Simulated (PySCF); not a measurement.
GeO, SMILES [O]=[Ge] (connectivity only; charge and spin as stated), neutral, multiplicity 1. Atoms are numbered in the order given.

```xyz
2

Ge     0.0000     0.0000    -0.3266
O      0.0000     0.0000     1.3063
```

Geometry optimised at B3LYP-D3(BJ)/def2-TZVPD.

Level of theory: ωB97X/def2-TZVPD in PySCF.

ESP charges are fitted to the potential on shells at 1.4 to 2.0 van der Waals radii. Atomic charges (e):

```json
[
 {"atom": "Ge1", "meta-Löwdin": "0.68", "ESP fit": "0.50", "IAO": "0.71"},
 {"atom": "O2", "meta-Löwdin": "-0.68", "ESP fit": "-0.50", "IAO": "-0.71"}
]
```
